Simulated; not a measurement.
Kinetic energies: the exact non-interacting value of the Kohn-Sham orbitals and orbital-free approximations, as 100 (|E| - |E exact|)/|E exact|, negative where the magnitude is too small. Species: Rg [Rn] 5f14 6d10 7s1; N [He] 2s2 2p3; Tl3+ [Xe] 4f14 5d10; As4+ [Ar] 3d10 4s1; Mn [Ar] 3d5 4s2. Calculated with a radial shooting solver on a logarithmic mesh with Libxc functionals: non-relativistic Kohn-Sham, PBE, spin-polarised, spherical densities, point nucleus. Every spin shell is full or empty, so the densities are truly spherical. Functionals are evaluated on that one density, not self-consistently.

| functional | Rg | N | Tl3+ | As4+ | Mn |
|---|---|---|---|---|---|
| exact (hartree) | 40074.9 | 54.3823 | 18959.3 | 2230.34 | 1149.84 |
| Thomas-Fermi | -4.14 | -9.18 | -4.60 | -6.10 | -6.63 |
| von Weizsacker | -68.31 | -19.01 | -64.74 | -52.11 | -47.28 |
| TF + vW | +27.55 | +71.81 | +30.66 | +41.78 | +46.10 |
| TF + vW/9 | -0.62 | -0.18 | -0.68 | -0.78 | -0.77 |
| TF + vW/5 | +2.20 | +7.02 | +2.45 | +3.48 | +3.92 |
| LC94 | +0.04 | +0.11 | +0.02 | -0.02 | -0.02 |
| APBEK | +0.05 | +0.19 | +0.05 | +0.06 | +0.09 |
| revAPBEK | +0.17 | +0.83 | +0.18 | +0.29 | +0.36 |
| Perdew 92 | -0.61 | -0.16 | -0.67 | -0.77 | -0.76 |
| Thakkar | -0.86 | +0.20 | -0.78 | -0.51 | -0.39 |
| Pearson | -0.74 | -3.19 | -0.83 | -1.18 | -1.33 |
| LKT | +14.08 | +44.93 | +15.84 | +22.62 | +25.44 |
| PG1 | +10.94 | +37.99 | +12.35 | +17.91 | +20.28 |
| DePristo-Kress | -0.20 | -0.74 | -0.20 | -0.13 | -0.09 |
| Ernzerhof | -0.45 | +1.26 | -0.47 | -0.41 | -0.32 |

Run times: 5 timed runs behind this took 0.07 to 0.27 s of wall time each (median 0.13 s), on one thread (processor not recorded).
